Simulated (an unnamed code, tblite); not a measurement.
Cost and result up the ladder for GaH2(OEt) (C₂H₇GaO) (11 atoms). Total charge 0; singlet. Geometry: r2SCAN-D4/def2-SVP.

```csv
atom,x (Å),y (Å),z (Å)
Ga1,-0.8266,-0.8716,-1.9029
H2,-0.6601,-2.2207,-2.6488
H3,-1.9198,0.2365,-2.0214
O4,0.4762,-0.5574,-0.7236
C5,0.5487,0.5752,0.1152
C6,0.2964,0.1920,1.5624
H7,1.5609,1.0136,0.0178
H8,-0.1701,1.3636,-0.1950
H9,0.4202,1.0608,2.2290
H10,-0.7267,-0.1982,1.6904
H11,1.0009,-0.5937,1.8767
```

The unnamed code on 4 threads of Intel Xeon on a shared host; xTB runs through tblite. Times are rough, summed over both states, and most runs start from the orbitals of an earlier one. PBE0-D4/def2-TZVP serves as the yardstick here, not as an exact answer. The other state is a doublet.

The xTB rows come from tblite.

Raw xTB energies of ions are shifted by several eV.

```json
{"level": "PBE-D4/def2-TZVP", "functions": "183", "vertical IE (eV)": "9.66", "difference from PBE0-D4/def2-TZVP (eV)": "-0.23"}
{"level": "PBE0-D4/def2-TZVP (with forces)", "functions": "183", "vertical IE (eV)": "9.89", "difference from PBE0-D4/def2-TZVP (eV)": "0.00"}
{"level": "GFN1-xTB", "functions": "35", "vertical IE (eV)": "14.83", "difference from PBE0-D4/def2-TZVP (eV)": "4.94"}
{"level": "GFN2-xTB", "functions": "28", "vertical IE (eV)": "14.09", "difference from PBE0-D4/def2-TZVP (eV)": "4.20"}
{"level": "r2SCAN-D4/def2-TZVP", "functions": "183", "vertical IE (eV)": "9.76", "difference from PBE0-D4/def2-TZVP (eV)": "-0.12"}
```

Q: Estimate how long each takes.

A: PBE-D4/def2-TZVP 22 s; r2SCAN-D4/def2-TZVP 37 s; PBE0-D4/def2-TZVP (with forces) 41 s. On shared hardware such times vary by a factor of up to 3.
